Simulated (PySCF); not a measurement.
## ¹⁷O chemical shifts

Theoretical values (PySCF 2.14.0 with density-fitted response routines): shieldings: GIAO PBE0/pcSseg-1, structure optimised with GFN2-xTB. Averaged over atoms made equivalent by symmetry, fast rotation or ring inversion, relativity neglected, in vacuum, one computed conformer.

Shieldings were converted by a linear fit to measured shifts: ¹⁷O (scatter 10.7 ppm rms, 12.2 ppm with the 3 outliers that the fit left out vs liquid water, solution or neat liquid). A few per cent of atoms miss by over 2 rms, more outside the fitted compound classes.

Give the ¹⁷O shifts of `C=C(C)/C=C(/C=O)[SiH2]C=O`, `C#CCC[SiH2]/C=C\C(=O)O`, `CCC1=C[SiH2][SiH2]C=CO1`, `CC#C[Si@@]1(C)C[C@H]1C(=O)O`, `CC(C)=C(F)S(=O)(=O)O`, `O=C(O)C1([C@H]2C=C[SiH2]2)CC1`, `C#CCC[SiH2]/C=C/C(=O)O`, `Cc1cc(C[SiH3])coc1=O`, `OCc1ccc([SiH2]O)cc1`, `Cc1cc(O)cc(O[SiH3])c1`.

Answers


```json
{"compound": "[CH2:1]=[C:2]([CH3:3])/[CH:4]=[C:5](/[CH:6]=[O:7])[SiH2:8][CH:9]=[O:10]", "environment": "O10: carbonyl oxygen", "δ (ppm)": "703.3"}
{"compound": "[CH2:1]=[C:2]([CH3:3])/[CH:4]=[C:5](/[CH:6]=[O:7])[SiH2:8][CH:9]=[O:10]", "environment": "O7: aldehyde oxygen", "δ (ppm)": "564.4"}
{"compound": "[CH:1]#[C:2][CH2:3][CH2:4][SiH2:5]/[CH:6]=[CH:7]\\[C:8](=[O:9])[OH:10]", "environment": "O9: carbonyl oxygen", "δ (ppm)": "332.8"}
{"compound": "[CH:1]#[C:2][CH2:3][CH2:4][SiH2:5]/[CH:6]=[CH:7]\\[C:8](=[O:9])[OH:10]", "environment": "O10: acid hydroxyl oxygen", "δ (ppm)": "147.7"}
{"compound": "CCC1=C[SiH2][SiH2]C=CO1", "environment": "ether oxygen", "δ (ppm)": "167.7"}
{"compound": "[CH3:1][C:2]#[C:3][Si@@:4]1([CH3:5])[CH2:6][C@H:7]1[C:8](=[O:9])[OH:10]", "environment": "O9: carbonyl oxygen", "δ (ppm)": "326.2"}
{"compound": "[CH3:1][C:2]#[C:3][Si@@:4]1([CH3:5])[CH2:6][C@H:7]1[C:8](=[O:9])[OH:10]", "environment": "O10: acid hydroxyl oxygen", "δ (ppm)": "152.6"}
{"compound": "[CH3:1][C:2]([CH3:3])=[C:4]([F:5])[S:6](=[O:7])(=[O:8])[OH:9]", "environment": "O7/8: S=O oxygen (×2)", "δ (ppm)": "172.0"}
{"compound": "[CH3:1][C:2]([CH3:3])=[C:4]([F:5])[S:6](=[O:7])(=[O:8])[OH:9]", "environment": "O9: oxygen bonded to S, H", "δ (ppm)": "159.4"}
{"compound": "[O:1]=[C:2]([OH:3])[C:4]1([C@H:5]2[CH:6]=[CH:7][SiH2:8]2)[CH2:9][CH2:10]1", "environment": "O1: carbonyl oxygen", "δ (ppm)": "349.5"}
{"compound": "[O:1]=[C:2]([OH:3])[C:4]1([C@H:5]2[CH:6]=[CH:7][SiH2:8]2)[CH2:9][CH2:10]1", "environment": "O3: acid hydroxyl oxygen", "δ (ppm)": "137.8"}
{"compound": "[CH:1]#[C:2][CH2:3][CH2:4][SiH2:5]/[CH:6]=[CH:7]/[C:8](=[O:9])[OH:10]", "environment": "O9: carbonyl oxygen", "δ (ppm)": "336.4"}
{"compound": "[CH:1]#[C:2][CH2:3][CH2:4][SiH2:5]/[CH:6]=[CH:7]/[C:8](=[O:9])[OH:10]", "environment": "O10: acid hydroxyl oxygen", "δ (ppm)": "153.8"}
{"compound": "[CH3:1][c:2]1[cH:3][c:4]([CH2:5][SiH3:6])[cH:7][o:8][c:9]1=[O:10]", "environment": "O10: carbonyl oxygen", "δ (ppm)": "341.5"}
{"compound": "[CH3:1][c:2]1[cH:3][c:4]([CH2:5][SiH3:6])[cH:7][o:8][c:9]1=[O:10]", "environment": "O8: ring oxygen", "δ (ppm)": "231.3"}
{"compound": "[OH:1][CH2:2][c:3]1[cH:4][cH:5][c:6]([SiH2:7][OH:8])[cH:9][cH:10]1", "environment": "O1: alcohol oxygen", "δ (ppm)": "25.5"}
{"compound": "[OH:1][CH2:2][c:3]1[cH:4][cH:5][c:6]([SiH2:7][OH:8])[cH:9][cH:10]1", "environment": "O8: oxygen bonded to Si, H", "δ (ppm)": "-13.4"}
{"compound": "[CH3:1][c:2]1[cH:3][c:4]([OH:5])[cH:6][c:7]([O:8][SiH3:9])[cH:10]1", "environment": "O5: phenol-type oxygen", "δ (ppm)": "75.2"}
{"compound": "[CH3:1][c:2]1[cH:3][c:4]([OH:5])[cH:6][c:7]([O:8][SiH3:9])[cH:10]1", "environment": "O8: oxygen bonded to C, Si", "δ (ppm)": "43.6"}
```

In solution the two oxygens of a carboxylic acid give one averaged line by proton exchange, and hydrogen bonding shields acid and N–H amide carbonyl oxygens by tens of ppm; neither is in these numbers.

Run times: 10 timed runs behind this (PBE0/pcSseg-1 NMR shielding; inputs of 16 to 21 atoms) took 30 s to 1.9 min of wall time each (median 87 s), on one thread of various Arm Neoverse and Intel Xeon processors. The hosts were shared with other jobs, which can slow a run.
